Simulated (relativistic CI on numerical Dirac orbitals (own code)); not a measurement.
# Forbidden lines of Pa LXV

Method of calculation: Dirac-Coulomb-Breit CI, orbitals from a KLI potential per configuration, model QED, unscaled Slater integrals (own radial code, finite nucleus).

CI space (outside the closed core [Ne]): 3s2.3p6.3d9, 3s2.3p5.3d10, 3s.3p6.3d10, 3s2.3p6.3d8.4s, 3s2.3p6.3d8.4p, 3s2.3p4.3d10.4s, 3s2.3p6.3d8.4d, 3s2.3p5.3d9.4s, 3s2.3p4.3d10.4p, 3s2.3p6.3d8.4f, 3s2.3p4.3d10.4d, 3s2.3p5.3d9.4p, 3s.3p5.3d10.4s, 3s2.3p6.3d7.4s2, 3s.3p5.3d10.4p, 3s2.3p5.3d9.4d, 3s2.3p6.3d7.4s.4p, 3s.3p6.3d9.4s, 3s2.3p5.3d9.4f, 3s.3p5.3d10.4d, 3s2.3p6.3d8.5s, 3s2.3p6.3d7.4s.4d, 3s2.3p6.3d7.4p2, 3p6.3d10.4s, 3s2.3p6.3d8.5p, 3s2.3p5.3d8.4s2, 3s.3p6.3d9.4p, 3s2.3p6.3d7.4p.4d, 3s2.3p6.3d8.5d, 3p6.3d10.4p, 3s2.3p5.3d8.4s.4p, 3s2.3p6.3d8.5f, 3s2.3p6.3d8.5g, 3s2.3p6.3d7.4d2, 3s.3p6.3d9.4d, 3p6.3d10.4d. Levels of other configurations are missing.

```csv
λ vac (Å),Lower,Upper,Type,A (s⁻¹),gf,Branching (%)
2.8529,3s2.3p6.3d9 2D_5/2 [1],3s2.3p5.3d9.4f 2F_7/2 [384],E2,2.99e+11,2.92e-03,6.6
2.8550,3s2.3p6.3d9 2D_5/2 [1],3s2.3p5.3d9.4f 2G_9/2 [383],E2,5.62e+11,6.87e-03,11.6
2.8607,3s2.3p6.3d9 2D_5/2 [1],3s2.3p5.3d9.4f 2F_7/2 [380],E2,1.88e+12,1.85e-02,27.1
2.8625,3s2.3p6.3d9 2D_5/2 [1],3s2.3p5.3d9.4f 2G_9/2 [379],E2,1.41e+12,1.73e-02,20.9
2.8692,3s2.3p6.3d9 2D_5/2 [1],3s2.3p5.3d9.4f 2P_3/2 [376],E2,1.58e+12,7.78e-03,2.2
2.8790,3s2.3p6.3d9 2D_5/2 [1],3s2.3p5.3d9.4f 2G_9/2 [370],E2,4.99e+11,6.20e-03,10.3
2.8810,3s2.3p6.3d9 2D_5/2 [1],3s2.3p5.3d9.4f 2D_3/2 [367],E2,5.51e+11,2.74e-03,7.5
2.8811,3s2.3p6.3d9 2D_5/2 [1],3s2.3p5.3d9.4f 2G_9/2 [366],E2,2.69e+11,3.35e-03,6.0
2.8852,3s2.3p6.3d9 2D_5/2 [1],3s2.3p5.3d9.4f 2G_9/2 [361],E2,1.57e+11,1.96e-03,9.3
2.8859,3s2.3p6.3d9 2D_5/2 [1],3s2.3p5.3d9.4f 2F_7/2 [359],E2,6.57e+11,6.56e-03,25.8
2.8868,3s2.3p6.3d9 2D_5/2 [1],3s2.3p5.3d9.4f 2D_5/2 [358],E2,5.61e+11,4.21e-03,6.7
3.2483,3s2.3p6.3d9 2D_5/2 [1],3s2.3p5.3d9.4p 2F_7/2 [221],E2,1.21e+11,1.53e-03,2.2
3.2558,3s2.3p6.3d9 2D_5/2 [1],3s2.3p5.3d9.4p 4F_9/2 [212],E2,1.09e+11,1.73e-03,2.6
3.4884,3s2.3p6.3d9 2D_3/2 [2],3s2.3p6.3d8.4d 2D_3/2 [182],E2,1.09e+11,7.95e-04,2.3
3.5082,3s2.3p6.3d9 2D_5/2 [1],3s2.3p5.3d9.4p 2D_3/2 [111],E2,1.10e+11,8.14e-04,2.6
3.5097,3s2.3p6.3d9 2D_5/2 [1],3s2.3p5.3d9.4p 2P_1/2 [110],E2,2.07e+11,7.64e-04,5.3
3.5207,3s2.3p6.3d9 2D_5/2 [1],3s2.3p5.3d9.4p 2F_7/2 [104],E2,1.15e+11,1.70e-03,2.1
3.5270,3s2.3p6.3d9 2D_3/2 [2],3s2.3p5.3d9.4p 2G_7/2 [175],E2,1.89e+11,2.82e-03,4.7
3.5386,3s2.3p6.3d9 2D_3/2 [2],3s2.3p5.3d9.4p 4F_5/2 [172],E2,1.45e+11,1.63e-03,2.8
3.5408,3s2.3p5.3d10 2P°_3/2 [3],3s2.3p4.3d10.4p 2D°_5/2 [311],E2,2.98e+11,3.36e-03,3.1
3.5420,3s2.3p6.3d9 2D_5/2 [1],3s2.3p5.3d9.4p 2F_5/2 [94],E2,1.18e+11,1.33e-03,3.4
3.5437,3s2.3p6.3d9 2D_5/2 [1],3s2.3p5.3d9.4p 2P_3/2 [93],E2,1.17e+11,8.80e-04,3.6
3.5558,3s2.3p6.3d9 2D_5/2 [1],3s2.3p5.3d9.4p 2G_9/2 [92],E2,1.76e+11,3.34e-03,10.3
3.6212,3s2.3p6.3d9 2D_3/2 [2],3s2.3p6.3d8.4d 2F_7/2 [145],E2,8.19e+10,1.29e-03,10.6
3.6242,3s2.3p6.3d9 2D_5/2 [1],3s2.3p6.3d8.4d 2P_3/2 [88],E2,1.53e+11,1.20e-03,17.4
3.6246,3s2.3p6.3d9 2D_3/2 [2],3s2.3p6.3d8.4d 2F_5/2 [139],E2,1.20e+11,1.42e-03,14.4
3.6318,3s2.3p6.3d9 2D_5/2 [1],3s2.3p6.3d8.4d 2F_7/2 [85],E2,6.57e+10,1.04e-03,9.2
3.6359,3s2.3p6.3d9 2D_5/2 [1],3s2.3p6.3d8.4d 2D_5/2 [84],E2,7.19e+10,8.55e-04,9.7
3.6394,3s2.3p6.3d9 2D_5/2 [1],3s2.3p6.3d8.4d 4F_9/2 [83],E2,1.09e+11,2.16e-03,14.1
4.6170,3s2.3p6.3d9 2D_5/2 [1],3s2.3p6.3d8.4s 2F_7/2 [7],E2,5.65e+10,1.45e-03,99.9
```

Terms are leading LS components. Brackets give the number of a level in order of energy, since labels repeat. The list gives strong lines, with weight on those to low levels, among the lowest 400 of 3960 levels, so that lines to higher ones, which can be the strongest, are missing. Levels whose partners in the same complex of configurations lie outside the list can be far off, and so can their lines. Rates are taken at the computed energies, electric ones in the length gauge.

At this charge energies of transitions that change n are usually good to better than 1 %, and those within a shell (Δn = 0) to a few per cent.

LS names give the leading component of a level, which can be under half, so a name can repeat, a term be missing and a line seem to break the LS rules.

Timing: the run behind this took 3 s on one thread (processor not recorded).
